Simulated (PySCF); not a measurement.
Isomers of C6H13OP, mass 132.070 u with the commonest isotopes. Theory: PBE0/pcSseg-1 in PySCF (dipole) on a GFN2-xTB geometry, gas phase. One conformer each, none proved a minimum here; rigid rotors.

Task: Order these by out-of-plane moment Σ m c² = (Ia + Ib − Ic)/2, largest first.
A. `[CH3:1][C:2](=[O:3])[PH:4][CH2:5][CH:6]([CH3:7])[CH3:8]` with C1–C2–P4–C5 151°, C2–P4–C5–C6 175°, P4–C5–C6–C7 63°
B. `[CH3:1][O:2][CH2:3][P:4]([CH3:5])[CH:6]1[CH2:7][CH2:8]1` with C1–O2–C3–P4 -179°, O2–C3–P4–C5 48°, C3–P4–C6–C7 -166°
C. `[CH3:1][CH:2]([CH3:3])[P@@:4]1(=[O:5])[CH2:6][C@H:7]1[CH3:8]` with C1–C2–P4–O5 59°
D. `[CH2:1]=[CH:2][P:3](=[O:4])([CH2:5][CH3:6])[CH2:7][CH3:8]` with C1–C2–P3–O4 -1°, C2–P3–C5–C6 -177°, C2–P3–C7–C8 69°
E. `[O:1]=[PH:2]1[CH2:3][CH2:4][CH2:5][CH2:6][CH2:7][CH2:8]1` with O1–P2–C3–C4 -176°, P2–C3–C4–C5 -52°, C3–C4–C5–C6 75°, C4–C5–C6–C7 -105°

Result: C (80.00 u·Å²), D (67.80 u·Å²), B (53.37 u·Å²), E (27.14 u·Å²), A (21.83 u·Å²).

Task: Order these by rotational constant C, largest first.
A. `[CH3:1][C:2](=[O:3])[PH:4][CH2:5][CH:6]([CH3:7])[CH3:8]` with C1–C2–P4–C5 151°, C2–P4–C5–C6 175°, P4–C5–C6–C7 63°
B. `[O:1]=[PH:2]1[CH2:3][CH2:4][CH2:5][CH2:6][CH2:7][CH2:8]1` with O1–P2–C3–C4 -176°, P2–C3–C4–C5 -52°, C3–C4–C5–C6 75°, C4–C5–C6–C7 -105°
C. `[CH3:1][O:2][CH2:3][P:4]([CH3:5])[CH:6]1[CH2:7][CH2:8]1` with C1–O2–C3–P4 -179°, O2–C3–P4–C5 48°, C3–P4–C6–C7 -166°
D. `[CH2:1]=[CH:2][P:3](=[O:4])([CH2:5][CH3:6])[CH2:7][CH3:8]` with C1–C2–P3–O4 -1°, C2–P3–C5–C6 -177°, C2–P3–C7–C8 69°
E. `[CH3:1][CH:2]([CH3:3])[P@@:4]1(=[O:5])[CH2:6][C@H:7]1[CH3:8]` with C1–C2–P4–O5 59°

Result: E (1152 MHz), D (1078 MHz), B (1051 MHz), C (908.6 MHz), A (695.5 MHz).

Task: Order these by rotational constant B, smallest first.
A. `[CH3:1][C:2](=[O:3])[PH:4][CH2:5][CH:6]([CH3:7])[CH3:8]` with C1–C2–P4–C5 151°, C2–P4–C5–C6 175°, P4–C5–C6–C7 63°
B. `[CH3:1][O:2][CH2:3][P:4]([CH3:5])[CH:6]1[CH2:7][CH2:8]1` with C1–O2–C3–P4 -179°, O2–C3–P4–C5 48°, C3–P4–C6–C7 -166°
C. `[CH3:1][CH:2]([CH3:3])[P@@:4]1(=[O:5])[CH2:6][C@H:7]1[CH3:8]` with C1–C2–P4–O5 59°
D. `[CH2:1]=[CH:2][P:3](=[O:4])([CH2:5][CH3:6])[CH2:7][CH3:8]` with C1–C2–P3–O4 -1°, C2–P3–C5–C6 -177°, C2–P3–C7–C8 69°
E. `[O:1]=[PH:2]1[CH2:3][CH2:4][CH2:5][CH2:6][CH2:7][CH2:8]1` with O1–P2–C3–C4 -176°, P2–C3–C4–C5 -52°, C3–C4–C5–C6 75°, C4–C5–C6–C7 -105°

Result: A (798.8 MHz), B (1092 MHz), C (1326 MHz), D (1440 MHz), E (1520 MHz).

```
                 SMILES  point group  Ia (u·Å²)  Ib (u·Å²)  Ic (u·Å²)      κ  μa (D)  μb (D)  μc (D)
         O=[PH]1CCCCCC1           C1     202.70     332.39     480.80  -0.35    4.62    0.07    0.21
CC(C)[P@@]1(=O)C[C@H]1C           C1     217.39     381.27     438.65  -0.70    0.74    3.39    2.02
          CC(=O)PCC(C)C           C1     137.63     632.68     726.66  -0.93    0.32    1.81    1.06
           COCP(C)C1CC1           C1     200.26     462.70     556.23  -0.77    1.36    0.80    0.26
         C=CP(=O)(CC)CC           C1     253.59     351.04     469.02  -0.21    0.05    0.17    3.57
```

Cost: 5 timed runs behind this (PBE0/pcSseg-1 NMR shielding; inputs of 21 atoms) needed 28 s to 1.8 min of wall time each (median 43 s), on one thread of Arm Neoverse V1 or Intel Xeon 6975P-C (where recorded). Some hosts were shared, so the times are rough.
